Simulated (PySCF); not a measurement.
An unknown is described by computed data only.

Elements present: C, H, O and Si. Monoisotopic mass: 144.0063 u.

- 13C NMR: chemical shifts (computed TMS as zero) by class: 157.2 (1 C), 153.7 (1 C), 128.7 (1 C), 116.4 (1 C) ppm [GIAO PBE0/pcSseg-1]
- 1H NMR: chemical shifts (computed TMS as zero) by class: 7.86 (1 H), 7.26 (1 H), 6.78 (1 H), 5.58 (2 H), 5.33 (3 H) ppm [GIAO PBE0/pcSseg-1]
- Rotational structure: rotational constants A, B, C: 3.529, 0.731, 0.614 GHz [GFN2-xTB]
- UV, first state: lowest singlet excitation: 5.95 eV (208 nm, f = 0.319) [TDDFT CAM-B3LYP/def2-SVPD]
- NMR, other nuclei: isotropic shieldings of nuclei other than C and H, by class: 21 (1 O), 340 (1 O), 392 (1 Si), 392 (1 Si) ppm [GIAO PBE0/pcSseg-1]
- Dipole: 1.04 D [CAM-B3LYP/def2-SVPD]
- Triplet: lowest triplet excitation (Tamm–Dancoff): 3.85 eV [TDA CAM-B3LYP/def2-SVPD]

Electronic properties: PySCF, gas phase, density fitting. Levels stand in brackets. The structure is a single GFN2-xTB conformer in the gas phase; no vibrational or solvent corrections. NMR classes are plain means over equivalent atoms (diastereotopic ones count apart unless rotation or inversion swaps them), as if these changed places fast.

Q: Which formula fits the mass and the elements?

A: C4H8O2Si2 (calculated 144.0063). No other formula that holds each of these elements comes within 0.0003 u with a fitting electron parity and a possible valence count.

Q: What is the compound? Reason from the data.

A: Numbering: `[SiH3:1][O:2][SiH2:3][c:4]1[cH:5][cH:6][cH:7][o:8]1`. Its formula, C4H8O2Si2, gives 3 degrees of unsaturation: 1 ring and 2 π bonds in the structure found (Kekulé form). 4 carbons fall into 4 classes; from least to most shielded: substituted aromatic carbon [C4] (157.2 ppm), aromatic CH next to a ring oxygen [C7] (153.7 ppm), aromatic CH carbon [C5] (128.7 ppm), aromatic CH carbon [C6] (116.4 ppm). Hydrogen classes from least to most shielded: 1 H on an aromatic CH next to a ring oxygen, C7 (7.86 ppm), 1 H on an aromatic CH carbon, C5 (7.26 ppm), 1 H on an aromatic CH carbon, C6 (6.78 ppm), 2 H on an oxygen-bound silicon, Si3 (5.58 ppm), 3 H on an oxygen-bound silicon, Si1 (5.33 ppm). The other shieldings belong to: 21 ppm, furan-type oxygen [O8]; 340 ppm, siloxane oxygen [O2]; 392 ppm, oxygen-bound silicon [Si3]; 392 ppm, oxygen-bound silicon [Si1]. By its constants the optimised geometry is an asymmetric top. Structure: `o1c(ccc1)[SiH2]O[SiH3]`. Computed isomers that give other values at the same levels: `O=C(O)C#C[SiH2]C[SiH3]` (13C chemical shifts (computed TMS as zero) by class: 157.6 (1 C), 102.7 (1 C), 98.6 (1 C), -9.7 (1 C) ppm); `[SiH3]OC1=CC=C[SiH2]O1` (13C chemical shifts (computed TMS as zero) by class: 163.8 (1 C), 155.4 (1 C), 99.9 (1 C), 84.1 (1 C) ppm); `C#C[C@H]([SiH2][SiH3])C(=O)O` (13C chemical shifts (computed TMS as zero) by class: 181.9 (1 C), 83.6 (1 C), 80.0 (1 C), 23.1 (1 C) ppm). The assignments are read from this structure; whether some other isomer fits the data as well wasn't checked.

Shape of the structure used: `[SiH3:1][O:2][SiH2:3][c:4]1[cH:5][cH:6][cH:7][o:8]1`: O2–Si3–C4–C5 -2°.

Wall time of the runs with 16 atoms in the input: PBE0/pcSseg-1 NMR shielding (4 runs), 36 to 92 s each; TDDFT CAM-B3LYP/def2-SVPD, 81 s. They ran on one thread of various Arm Neoverse and Intel Xeon processors. This isn't a like-for-like benchmark. The hosts were shared with other jobs.
